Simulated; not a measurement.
# Molecular dynamics of ClGaHO, charge -1

Input file:

```yaml
crystal:
  periodic: [false, false, false]
  atoms:
    - { symbol: O, position_ang: [-1.38734, 0.296528, -0.316699] }
    - { symbol: Ga, position_ang: [0.311944, 0.07295, 0.022437] }
    - { symbol: Cl, position_ang: [1.243315, -1.859692, 0.856028] }
    - { symbol: H, position_ang: [-0.167919, 1.490214, -0.561765] }
total_charge: -1
magnetization:
  spin_polarized: true
basis:
  gaussian: { orbitals: def2-SVP }
hamiltonian:
  xc: pbe0
  dispersion: d4
md:
  timestep: 0.5
  n_steps: 200
  ensemble: nve
  temperature: 100.0
  initial_velocities: maxwell_boltzmann
  seed: 11747
```

Launched with:

```bash
$ dft run input.yaml --threads 2 --pin off --max-ram 3072MiB --backend cpu --events-out ev --progress --plain --runs-dir out
```

It starts at the highest image of a converged band. Of that band: Neighbouring images differ by up to 1.5 eV, so the band resolves the path poorly. A vibrational analysis at the climbing image gives one clearly imaginary mode, 1271i cm⁻¹: a first-order saddle point.

Output, in part (step lines, the closing report, with atoms numbered from 0):

```
md step     0: t =     0.00 fs  T =   100.0 K  F+E_penalty+E_count = -66938.83605331 eV  E_kin = 0.025852 eV  conserved = -66938.81020131 eV  (49 SCF iters)
md step     1: t =     0.50 fs  T =   100.4 K  F+E_penalty+E_count = -66938.83615216 eV  E_kin = 0.025951 eV  conserved = -66938.81020087 eV  (37 SCF iters)
md step     2: t =     1.00 fs  T =   101.7 K  F+E_penalty+E_count = -66938.83648060 eV  E_kin = 0.026281 eV  conserved = -66938.81019920 eV  (34 SCF iters)
md step     3: t =     1.50 fs  T =   103.9 K  F+E_penalty+E_count = -66938.83706606 eV  E_kin = 0.026870 eV  conserved = -66938.81019616 eV  (35 SCF iters)
md step     4: t =     2.00 fs  T =   107.4 K  F+E_penalty+E_count = -66938.83795759 eV  E_kin = 0.027766 eV  conserved = -66938.81019160 eV  (33 SCF iters)
md step     5: t =     2.50 fs  T =   112.3 K  F+E_penalty+E_count = -66938.83922985 eV  E_kin = 0.029043 eV  conserved = -66938.81018637 eV  (35 SCF iters)
md step     6: t =     3.00 fs  T =   119.2 K  F+E_penalty+E_count = -66938.84098266 eV  E_kin = 0.030805 eV  conserved = -66938.81017785 eV  (35 SCF iters)
md step     7: t =     3.50 fs  T =   128.4 K  F+E_penalty+E_count = -66938.84335382 eV  E_kin = 0.033187 eV  conserved = -66938.81016661 eV  (34 SCF iters)
[... lines left out ...]
Total energy: -66940.92646912 eV, -2460.0336735504 hartree
Atom 0 at    -1.271269    -0.511757    -0.011752 Å, force     4.905055    -0.996394     3.529535 eV/Å
Atom 1 at     0.450527     0.426420    -0.061992 Å, force    -1.264201    -2.345249     0.562884 eV/Å
Atom 2 at     0.966724    -2.141940     0.884920 Å, force     0.529778     0.952251    -0.181009 eV/Å
Atom 3 at    -1.868563    -0.203794    -0.578043 Å, force    -4.170632     2.389392    -3.911411 eV/Å
Dipole moment:    -0.246203     0.805232    -0.430798 e Å
```

The steps, from the saved trajectory:

| time (fs) | T (K) | potential energy less start (eV) | conserved less start (meV/atom) |
| --- | --- | --- | --- |
| 0.0 | 100 | 0.000 | 0.00 |
| 3.0 | 119 | -0.005 | 0.01 |
| 6.0 | 244 | -0.037 | 0.04 |
| 9.0 | 897 | -0.205 | 0.26 |
| 12.0 | 4485 | -1.130 | 0.85 |
| 15.0 | 6023 | -1.508 | 5.90 |
| 18.0 | 7085 | -1.807 | -0.42 |
| 21.0 | 2875 | -0.714 | 0.78 |
| 24.0 | 9002 | -2.322 | -5.26 |
| 27.0 | 8266 | -2.157 | -11.51 |
| 30.0 | 3020 | -0.752 | 0.79 |
| 33.0 | 3848 | -0.966 | 0.71 |
| 36.0 | 6168 | -1.585 | -4.19 |
| 39.0 | 7780 | -1.993 | -1.87 |
| 42.0 | 2338 | -0.576 | 0.64 |
| 45.0 | 6570 | -1.673 | -0.13 |
| 48.0 | 5826 | -1.445 | 8.91 |
| 51.0 | 5663 | -1.437 | 0.23 |
| 54.0 | 2211 | -0.543 | 0.64 |
| 57.0 | 7612 | -1.957 | -3.88 |
| 60.0 | 6663 | -1.741 | -11.18 |
| 63.0 | 4641 | -1.172 | 0.54 |
| 66.0 | 4814 | -1.216 | 0.74 |
| 69.0 | 11210 | -2.912 | -10.03 |
| 72.0 | 11222 | -2.900 | -6.12 |
| 75.0 | 4020 | -1.010 | 0.82 |
| 78.0 | 7266 | -1.853 | -0.07 |
| 81.0 | 4173 | -1.022 | 7.68 |
| 84.0 | 4511 | -1.137 | 0.90 |
| 87.0 | 3843 | -0.964 | 0.98 |
| 90.0 | 5358 | -1.379 | -4.90 |
| 93.0 | 7309 | -1.868 | -1.17 |
| 96.0 | 2478 | -0.611 | 0.83 |
| 99.0 | 8516 | -2.192 | -4.08 |

All steps were run. The conserved energy wandered by up to 14.3 meV per atom (net -10.4 meV per atom), which is poor conservation. The system heated up, since it started high on the potential surface and ran downhill. A run of 0.1 ps of so small a system gives no equilibrium averages. The orbitals stay closed-shell, which can raise the energy where a bond breaks towards radicals; this wasn't checked here. Limits of this set-up: an anion without diffuse functions, the dipole of an ion depends on the origin.

The step under study would form O1–H4 and break Ga2–H4. These pairs go: O1–H4 1.72 → 0.88 Å, Ga2–H4 1.61 → 2.46 Å. In the last frame they stand as after the step (other bonds may differ from the relaxed reactants and products). These pairs come and go: their bonding changes 20 times, last at 98 of 100 fs, so the outcome isn't settled. It ends as one piece, ClGaHO (total charge -1). Pairs count as bonded within 1.25 times the sum of covalent radii (0.12 Å more for H–H).

Last frame:

```xyz
4
Properties=species:S:1:pos:R:3
O -1.271 -0.512 -0.012
Ga 0.451 0.426 -0.062
Cl 0.967 -2.142 0.885
H -1.869 -0.204 -0.578
```

The run took 5 min on 2 threads of Arm Neoverse V2, with other jobs on the host, peak memory 0.19 GiB.
